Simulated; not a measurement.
Relaxation path of Ta(O)F3 (intended: SMILES [O]=[Ta]([F])([F])[F]) (positions of Ta1 and F3 exchanged). Method: PBE-D3(BJ)/def2-TZVP with def2 ECPs, restricted.

```xyz
5

Ta     0.9878    -0.9318     1.2222
O      1.0515     0.5614    -1.2459
F      0.0127     0.0076    -0.0182
F     -1.2678    -1.0843    -0.7480
F     -0.7842     1.4471     0.7899
```
Charge 0, spin multiplicity 1.

Energy above the end point at the optimiser's evaluations (trial steps that it rejected included):

(evaluation, kcal/mol): (1, 532.04); (2, 497.12); (3, 455.84); (4, 379.56); (5, 291.74); (6, 246.34); (7, 194.17); (8, 134.12); (9, 78.64); (10, 37.85); (11, 17.62); (12, 4.78); (13, 0.06); (14, 0.00); (15, 0.00)

Distances along the way (Å):

```tsv
evaluation	Ta1–O2	Ta1–F4	Ta1–F5
1	2.89	3.00	3.00
3	2.30	2.94	2.93
6	1.64	2.73	2.71
9	1.77	2.17	2.14
12	1.75	1.89	1.89
15	1.73	1.88	1.88
```

Outcome: the intended bonds are there; minimum (C3v). Spin–orbit coupling is left out, which matters for heavy atoms.
